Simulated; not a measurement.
Program: an electronic-structure code.

The input (input.yaml):

```yaml
crystal:
  lattice:
    - [8.591347, 0.0, 0.0]
    - [0.0, 8.591347, 0.0]
    - [0.0, 0.0, 16.05]
  atoms:
    - { symbol: Al, position: [0.0, 0.0, 0.0623053] }
    - { symbol: Al, position: [0.3333333, 0.0, 0.0623053] }
    - { symbol: Al, position: [0.6666667, 0.0, 0.0623053] }
    - { symbol: Al, position: [0.0, 0.3333333, 0.0623053] }
    - { symbol: Al, position: [0.3333333, 0.3333333, 0.0623053] }
    - { symbol: Al, position: [0.6666667, 0.3333333, 0.0623053] }
    - { symbol: Al, position: [0.0, 0.6666667, 0.0623053] }
    - { symbol: Al, position: [0.3333333, 0.6666667, 0.0623053] }
    - { symbol: Al, position: [0.6666667, 0.6666667, 0.0623053] }
    - { symbol: Al, position: [0.17076959, 0.16688863, 0.19750016] }
    - { symbol: Al, position: [0.50238613, 0.16878726, 0.19763374] }
    - { symbol: Al, position: [0.83654282, 0.16519114, 0.19450359] }
    - { symbol: Al, position: [0.16605974, 0.50102894, 0.19434892] }
    - { symbol: Al, position: [0.49855972, 0.50265295, 0.19438836] }
    - { symbol: Al, position: [0.83158952, 0.49940365, 0.19278152] }
    - { symbol: Al, position: [0.16524644, 0.83333772, 0.19320049] }
    - { symbol: Al, position: [0.49929237, 0.8340548, 0.19481557] }
    - { symbol: Al, position: [0.83492871, 0.8311653, 0.19256935] }
    - { symbol: Al, position: [0.00358332, -0.00056304, 0.32510825] }
    - { symbol: Al, position: [0.34490076, 0.00843326, 0.32565379] }
    - { symbol: Al, position: [0.67367713, -0.01177018, 0.32377594] }
    - { symbol: Al, position: [-0.00582999, 0.33450004, 0.32230841] }
    - { symbol: Al, position: [0.32500032, 0.34362744, 0.33972667] }
    - { symbol: Al, position: [0.66352696, 0.32845632, 0.33973755] }
    - { symbol: Al, position: [0.00014438, 0.66740116, 0.32541641] }
    - { symbol: Al, position: [0.33304093, 0.66967892, 0.32447109] }
    - { symbol: Al, position: [0.66680267, 0.65778276, 0.32552767] }
    - { symbol: Al, position: [0.45312604, 0.12610807, 0.47148021] }
    - { symbol: Cl, position: [0.43909514, -0.05911959, 0.55950337] }
    - { symbol: Cl, position: [0.67609309, 0.25762015, 0.49565136] }
    - { symbol: Cl, position: [0.28037691, 0.31328233, 0.5024082] }
basis:
  ecutwfc: 420.0
kpoints:
  mp_grid: { grid: [3, 3, 1] }
hamiltonian:
  xc: pbe
  pseudopotentials: { kind: paw, paw: { folder: soft_1 } }
scf:
  occupations: { method: gaussian, width: 0.15 }
  lower_state_search: "off"
  max_iter: 53
neb:
  images: 7
  f_tol: 0.05
  initial_path: idpp
  max_iterations: 8
  constraints: [{ sites: [0, 1, 2, 3, 4, 5, 6, 7, 8] }]
  final_atoms:
    - { symbol: Al, position: [0.0, 0.0, 0.0623053] }
    - { symbol: Al, position: [0.33333335, 0.0, 0.0623053] }
    - { symbol: Al, position: [0.6666667, 0.0, 0.0623053] }
    - { symbol: Al, position: [0.0, 0.33333335, 0.0623053] }
    - { symbol: Al, position: [0.33333335, 0.33333335, 0.0623053] }
    - { symbol: Al, position: [0.6666667, 0.33333335, 0.0623053] }
    - { symbol: Al, position: [0.0, 0.6666667, 0.0623053] }
    - { symbol: Al, position: [0.33333335, 0.6666667, 0.0623053] }
    - { symbol: Al, position: [0.6666667, 0.6666667, 0.0623053] }
    - { symbol: Al, position: [0.16682275, 0.1638029, 0.19435425] }
    - { symbol: Al, position: [0.49968716, 0.16382281, 0.19497573] }
    - { symbol: Al, position: [0.83554351, 0.16676246, 0.19411263] }
    - { symbol: Al, position: [0.17114033, 0.49846186, 0.20124398] }
    - { symbol: Al, position: [0.49539408, 0.49924077, 0.20124484] }
    - { symbol: Al, position: [0.83416328, 0.4995306, 0.1920599] }
    - { symbol: Al, position: [0.1640747, 0.83242252, 0.19184356] }
    - { symbol: Al, position: [0.50043546, 0.83170093, 0.19218459] }
    - { symbol: Al, position: [0.83286989, 0.83143949, 0.19287824] }
    - { symbol: Al, position: [0.00115493, -0.00259198, 0.32483011] }
    - { symbol: Al, position: [0.32898177, -0.00487668, 0.3288572] }
    - { symbol: Al, position: [0.6640755, -0.00642782, 0.32405426] }
    - { symbol: Al, position: [0.00088471, 0.32758591, 0.32567616] }
    - { symbol: Al, position: [0.34119112, 0.32192377, 0.33839143] }
    - { symbol: Al, position: [0.67279654, 0.33138069, 0.32640064] }
    - { symbol: Al, position: [-0.00782727, 0.66640832, 0.32517253] }
    - { symbol: Al, position: [0.33269613, 0.67869903, 0.33084761] }
    - { symbol: Al, position: [0.67030696, 0.66466354, 0.32479728] }
    - { symbol: Al, position: [0.52047167, 0.14713659, 0.45246384] }
    - { symbol: Cl, position: [0.32172621, 0.52601308, 0.44974834] }
    - { symbol: Cl, position: [0.68119515, 0.26599923, 0.53382194] }
    - { symbol: Cl, position: [0.36327869, 0.00968762, 0.5284437] }
  order_check: true
  n_images: 5
```

Command:

```bash
$ dft run input.yaml --threads 4 --pin off --max-ram 10240MiB --backend cpu --events-out ev --progress --plain --runs-dir out
```

Problem. Does this input run?

Solution. The input was rejected before any iteration.

```
Error: YAML parse error: error: line 88 column 3: unknown field `n_images`, expected one of images, spring, climbing, order_check, relax_end_points, f_tol, exx_force_gate, max_iterations, max_displacement, density_extrapolation, optimiser, initial_path, freeze_fraction, magnetization_jump, magnetization_bend, levels_near_fermi, parallel_images, constraints, final_atoms
  --> <input>:88:3
   |
86 |     - { symbol: Cl, position: [0.36327869, 0.00968762, 0.5284437] }
87 |   order_check: true
88 |   n_images: 5
   |   ^ unknown field `n_images`, expected one of images, spring, climbing, order_check, relax_end_points, f_tol, exx_force_gate, max_iterations, max_displacement, density_extrapolation, optimiser, initial_path, freeze_fraction, magnetization_jump, magnetization_bend, levels_near_fermi, parallel_images, constraints, final_atoms
89 | checkpoint: { write: ck, compress: false, write_wavefunctions: fals…
```

Run time: the PBE path search behind this (31 atoms in its input) lasted 0.02 s of wall time on 4 threads of Arm Neoverse V2. The host was shared with other jobs. The program was a development build.
